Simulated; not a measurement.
C4H5B, SMILES `B1C=CC=C1` (lower singlet) (charge 0, multiplicity 1). This singlet lies 1.01 eV below the relaxed triplet at the level frozen-core CCSD(T)/6-31g // B3LYP-D3(BJ)/def2-TZVP.

Computed with LC-ωPBE/cc-pVTZ // B3LYP-D3(BJ)/def2-TZVP.

Input:
```yaml
crystal:
  periodic: [false, false, false]
  atoms:
    - { symbol: B, position_ang: [0.358257, 1.232736, 0.132053] }
    - { symbol: C, position_ang: [1.291468, -0.035034, 0.002711] }
    - { symbol: C, position_ang: [0.472315, -1.087597, -0.11262] }
    - { symbol: C, position_ang: [-0.982731, -0.668701, -0.075586] }
    - { symbol: C, position_ang: [-1.110837, 0.656565, 0.063904] }
    - { symbol: H, position_ang: [0.688418, 2.368808, 0.253731] }
    - { symbol: H, position_ang: [2.369235, -0.112652, -0.000104] }
    - { symbol: H, position_ang: [0.764598, -2.12613, -0.220932] }
    - { symbol: H, position_ang: [-1.786913, -1.39157, -0.155997] }
    - { symbol: H, position_ang: [-2.063811, 1.163577, 0.11284] }
basis:
  gaussian: { orbitals: cc-pVTZ }
hamiltonian:
  xc: lc_wpbe
```

Output:

```
Functional definition: LC-wPBE
1168 factors; their error is unknown
380 factors; integrals over basis functions are off by at most 2.4e-5 eV
mean field evaluation 1: about -4897.8836 eV, gradient 4.1e1 eV
mean field evaluation 2: about -4900.1083 eV, gradient 2.6e1 eV
mean field evaluation 4: about -4901.6381 eV, gradient 2.0e0 eV
mean field evaluation 8: about -4901.6530 eV, gradient 7.2e-2 eV
mean field evaluation 16: about -4901.6257 eV, gradient 4.1e-5 eV
mean field -4901.62574012 eV, -180.1314235081 hartree, gradient 4.1e-5 eV, S^2 0.000000; 0 other end points of the search recorded, 0 dependent functions left out
reference -4901.62574012 eV, -180.1314235083 hartree; 17, 17 occupied and 203, 203 virtual orbitals, 1168 factors
Total energy: -4901.62574012 eV, -180.1314235083 hartree
```
